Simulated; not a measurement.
This geometry of C₂H₈AlN (12 atoms, charge 0, multiplicity 1) is a first-order saddle point.

Computed with RKS r2SCAN/STO-3G.

```xyz
12
Properties=species:S:1:pos:R:3
C -1.354 1.707 -0.447
Al -0.737 -0.071 -0.128
C 1.123 -0.410 0.230
N 1.589 -1.883 0.188
H -1.712 1.826 -1.478
H -2.202 1.967 0.199
H -0.584 2.470 -0.289
H -1.678 -1.244 -0.163
H 1.745 0.132 -0.510
H 1.421 0.025 1.201
H 0.701 -2.447 0.023
H 1.766 -2.126 1.207
```

(1) Which two structures does it join? (They come from a converged band through this point; their orientation in space is the band's.)

(2) How far does it lie above each of them?

## Answers

(1) Bonds formed: Al2–N4. The dihedral H10–C3–N4–H11 goes from 177 to 0°.

Initial state:

```xyz
12
Properties=species:S:1:pos:R:3
C -1.386 1.710 -0.202
Al -0.726 -0.076 -0.040
C 1.171 -0.406 0.109
N 1.687 -1.854 0.231
H -1.975 1.840 -1.118
H -2.057 1.967 0.628
H -0.595 2.468 -0.219
H -1.670 -1.246 -0.025
H 1.707 0.025 -0.757
H 1.588 0.129 0.983
H 1.222 -2.354 -0.588
H 1.110 -2.258 1.032
```

Final state:

```xyz
12
Properties=species:S:1:pos:R:3
C -1.353 1.243 -0.464
Al -0.679 -0.322 0.411
C 1.140 -0.326 0.952
N 0.914 -0.966 -0.474
H -2.011 1.000 -1.308
H -1.945 1.871 0.213
H -0.556 1.883 -0.861
H -1.546 -1.466 0.842
H 1.826 0.526 0.846
H 1.596 -1.082 1.606
H 1.243 -1.962 -0.512
H 1.447 -0.453 -1.218
```

(2) 0.072 eV above the first and 0.888 eV above the second. This is the barrier of this one path; another mechanism may lie lower. Limits of this set-up: minimal basis.

Run time: 4.9 min on 1 thread of Intel(R) Xeon(R) Processor @ 2.70GHz (shared host), peak memory 0.13 GiB.
